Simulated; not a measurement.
Results of a calculation; reference values are marked as such.
Species: Cd II. Configuration: [Kr] 4d10 5s1 (the NIST ground configuration). Code: a radial shooting solver on a logarithmic mesh with Libxc functionals. Model: Dirac Kohn-Sham, Wu-Cohen GGA, spin-unpolarised, spherical densities, point nucleus.

Normalised radial functions P(r) = r R(r) (large component), r in bohr:

r           5p1/2
0.004605   0.0042
0.005318   0.0052
0.006192   0.0066
0.00715    0.0083
0.008324   0.0105
0.009614   0.0131
0.01119    0.0165
0.01293    0.0204
0.01505    0.0255
0.01738    0.0313
0.02023    0.0386
0.02336    0.0466
0.02698    0.0556
0.03141    0.0659
0.03628    0.0761
0.04223    0.0866
0.04877    0.0952
0.05678    0.1015
0.06557    0.1030
0.07634    0.0978
0.08816    0.0848
0.1026     0.0610
0.1185     0.0286
0.138     -0.0143
0.1594    -0.0595
0.1855    -0.1054
0.2143    -0.1392
0.2494    -0.1551
0.2881    -0.1441
0.3354    -0.1010
0.3873    -0.0331
0.4509     0.0571
0.5207     0.1440
0.6014     0.2137
0.7001     0.2496
0.8085     0.2354
0.9412     0.1667
1.087      0.0587
1.265     -0.0844
1.461     -0.2292
1.701     -0.3727
1.965     -0.4845
2.287     -0.5646
2.642     -0.5970
3.075     -0.5839
3.552     -0.5326
4.135     -0.4502
4.775     -0.3561
5.559     -0.2528
6.42      -0.1647
7.474     -0.0928
8.632     -0.0475
10.05     -0.0201
11.6      -0.0076

5p1/2 (empty): eigenvalue -7.520 eV, 3 radial nodes at r = 0.132, 0.410, 1.16 bohr, <r> = 3.35 bohr, 90 % of the charge inside 5.08 bohr.

Run time: the calculation behind this needed 0.13 s on one thread of Arm Neoverse V2. The host was shared with other jobs, which can slow a run.
